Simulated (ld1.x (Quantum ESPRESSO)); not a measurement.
# LDA (PZ) RRKJ dataset for Er (Z = 68), scalar-relativistic all-electron reference.

ld1.x (Quantum ESPRESSO) 7.5 input, shortened:

```
&input
   title='Er', zed=68., rel=1, dft='PZ', iswitch=3,
   config='[Xe] 4f11 5d1 6s1 6p1'
 /
 &inputp
   pseudotype=2, tm=.false., rho0=0.01, lloc=-1, rcloc=2.30,
   nlcc=.true., new_core_ps=.true.
 /
3
6S  1  0   1.00   0.00  3.05  3.05  0.0
6P  2  1   1.00   0.00  3.55  3.55  0.0
5D  3  2   1.00   0.00  2.30  2.30  0.0
 &test
   configts(1)='5d1 6s1 6p1'
 /
```

All-electron outer shells of the reference configuration (LDA (PZ), scalar-relativistic, ld1.x):

| shell | level (eV) | outermost node (bohr) | outermost maximum (bohr) |
| --- | --- | --- | --- |
| 5p | -31.27 | 0.65 | 1.26 |
| 4f | -11.08 | – | 0.51 |
| 6s | -5.40 | 1.49 | 3.10 |
| 5d | -3.36 | 0.73 | 1.88 |
| 6p | -2.03 | 1.80 | 4.29 |

Question: Does the generator finish with these settings?

Answer: No. ld1.x (Quantum ESPRESSO) 7.5 stopped with "compute_chi: n is too large": the Bessel-function wave could not be built (negative determinant in compute_phi), and the routine for χ then failed on it.

The calculation behind this lasted 0.13 s of wall time on one thread (processor not recorded).
